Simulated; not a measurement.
Geometry (Å), basis def2-TZVPD:
```xyz
2

Sn     0.00000     0.00000    -1.04856
Br     0.00000     0.00000     1.49794
```

Output of a run of the program:

```
WARN dft: RAYON_NUM_THREADS=1 ignored (pool sized by the plan → 1); use --threads N
Functional definition: B2PLYP
integrals: 0.08 GiB planned
875 factors; integrals over basis functions are off by at most 1.2e-3 eV
mean field: 0.45 GiB planned
mean field evaluation 1: about -75846.3670 eV, gradient 3.6e1 eV
mean field evaluation 2: about -75846.4077 eV, gradient 3.6e1 eV
mean field evaluation 4: about -75850.8327 eV, gradient 6.8e0 eV
mean field evaluation 8: about -75850.9199 eV, gradient 8.6e-1 eV
mean field evaluation 16: about -75850.9225 eV, gradient 4.0e-5 eV
mean field -75850.92254183 eV, -2787.4699898104 hartree, gradient 1.3e-6 eV, S^2 0.000000; 0 other end points of the search recorded, 0 dependent functions left out
23 core orbitals not correlated
reference -75850.92267255 eV, -2787.4699946143 hartree; 5, 5 occupied and 85, 85 virtual orbitals, 875 factors
second order -7.36523188 eV of doubles, -0.00000000 eV of singles
Total energy: -75852.91128516 eV, -2787.5430747796 hartree
```

**Question.** Write an input that produces this run.

**Answer.** Several could match; the one computed here: 
Input:
```yaml
crystal:
  periodic: [false, false, false]
  atoms:
    - {symbol: Sn, position_ang: [-0.00000000, -0.00000000, -1.04855623]}
    - {symbol: Br, position_ang: [0.00000000, 0.00000000, 1.49793747]}
basis:
  gaussian:
    orbitals: def2-TZVPD
hamiltonian:
  xc: {name: B2PLYP}
total_charge: 1
magnetization: {spin_polarized: false}
correlation: {electrons: outside_noble_gas}
```
